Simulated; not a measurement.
Valence configurations of neutral astatine. Method: Dirac Kohn-Sham, PBE, spin-unpolarised, spherical densities, point nucleus; open shells fill j = l - 1/2 first; computed with a radial shooting solver on a logarithmic mesh with Libxc functionals. Energies are relative to [Hg] 6p5; eigenvalues in eV.

| valence | E (eV) | e(4f5/2) | e(4f7/2) | e(5d3/2) | e(5d5/2) | e(6p1/2) |
|---|---|---|---|---|---|---|
| [Hg] 6p5 | 0.000 | -196.94 | -190.45 | -41.438 | -37.528 | -8.707 |
| [Xe] 4f14 5d10 6s1.5 6p5.5 | 6.696 | -197.93 | -191.43 | -42.337 | -38.416 | -9.148 |
| [Xe] 4f14 5d10 6s1 6p6 | 13.494 | -198.89 | -192.39 | -43.215 | -39.282 | -9.574 |
| [Xe] 4f14 5d9.5 6s2 6p5.5 | 16.341 | -200.26 | -193.77 | -43.856 | -39.874 | -9.413 |
| [Xe] 4f14 5d9 6s2 6p6 | 33.605 | -203.59 | -197.09 | -46.257 | -42.201 | -10.108 |
| [Xe] 4f13.5 5d10 6s2 6p5.5 | 94.879 | -207.73 | -201.15 | -44.962 | -40.875 | -9.456 |
| [Xe] 4f13.5 5d10 6s1.5 6p6 | 101.89 | -208.69 | -202.11 | -45.843 | -41.745 | -9.886 |
| [Xe] 4f13 5d10 6s2 6p6 | 194.89 | -218.66 | -211.99 | -48.531 | -44.266 | -10.203 |

NIST lists [Hg] 6p5 as the ground configuration; this level of theory agrees among the configurations tried. The energies are those of spherical spin-averaged densities, not of single terms.

Run times: 8 timed runs behind this needed 0.2 to 0.21 s of wall time each (median 0.21 s), on one thread (processor not recorded).
